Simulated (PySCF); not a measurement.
**Two-dimensional NMR puzzle**

Compound of formula C$_{6}$H$_{9}$ClOSi$_{2}$. Correlations simulated from computed shifts and the bond graph:

HSQC (one-bond C–H):
```csv
δH,δC
2.28,36.0
1.86,1.5
0.53,9.5
```

COSY cross peaks (H two or three bonds apart, from the bond graph; peaks can be absent where the dihedral angle is near 90°):
```csv
δH,δH
5.51,5.34
5.51,0.53
5.34,0.53
3.23,3.12
3.23,1.86
3.23,0.53
3.12,1.86
3.12,0.53
1.86,0.53
```

HMBC (two and three bonds, from the bond graph):
```csv
δH,δC
5.51,"9.5, 1.5"
5.34,"9.5, 1.5"
3.23,"106.6, 9.5, 1.5"
3.12,"106.6, 9.5, 1.5"
2.28,"186.7, 84.3"
1.86,"106.6, 84.3, 9.5"
0.53,"106.6, 1.5"
```

Carbons without hydrogens: δ 186.7, 106.6, 84.3.

[PySCF 2.14.0 with density-fitted response routines: GFN2-xTB structure; GIAO PBE0/pcSseg-1 shieldings; rapidly exchanging positions averaged; isolated molecule; one conformer; non-relativistic]

δ = σ(ref) − σ, references computed at the same level: ¹H and ¹³C against TMS.

Exchangeable hydrogens are left out of these lists.

Question: Assemble the structure.

Answer: SMILES CC(=O)C#C[C@@H]1[SiH2][C@H]1[SiH2]Cl.

Mapped SMILES: `[CH3:1][C:2](=[O:3])[C:4]#[C:5][C@@H:6]1[SiH2:7][C@H:8]1[SiH2:9][Cl:10]`. Hydrogens are named by the atom that carries them. Ha(Si7) is cis to C5 on the ring; Ha(Si9) is pro-R; Hb(Si9) is pro-S; Hb(Si7) is trans to C5 on the ring.

1. δC 186.7 is C2, a carbonyl carbon of an ynone.
2. δC 106.6 is C5, an alkyne carbon.
3. δC 84.3 is C4, an alkyne carbon.
4. δC 36.0 is C1, a methyl carbon α to a carbonyl (δH 2.28).
5. δC 9.5 is C8, a three-membered-ring carbon (δH 0.53).
6. δC 1.5 is C6, a three-membered-ring carbon (δH 1.86).
7. HMBC from δH 3.23 reaches the proton-free carbon C5.
8. HMBC from δH 3.12 reaches the proton-free carbon C5.
9. HMBC from δH 2.28 reaches the proton-free carbons C2, C4.
10. HMBC from δH 1.86 reaches the proton-free carbons C5, C4.
11. COSY links 5.51–5.34, 5.51–0.53, 5.34–0.53, 3.23–3.12, 3.23–1.86, 3.23–0.53.

The shifts were computed for this structure.

Shifts are as computed. Against solution values, carbons near 30 ppm lie about +3 ppm off and those near 130 ppm about +5 ppm. Of 1309 compounds with measured shifts, 239 miss one by over three times the rms of a fit or turn the order of signals round; such compounds aren't used in these exercises.

Timing: the PBE0/pcSseg-1 NMR shielding run behind this (19 atoms in its input) took 1.7 min of wall time on one thread of Arm Neoverse N1, with a peak memory of 1.1 GiB. The host was shared with other jobs.
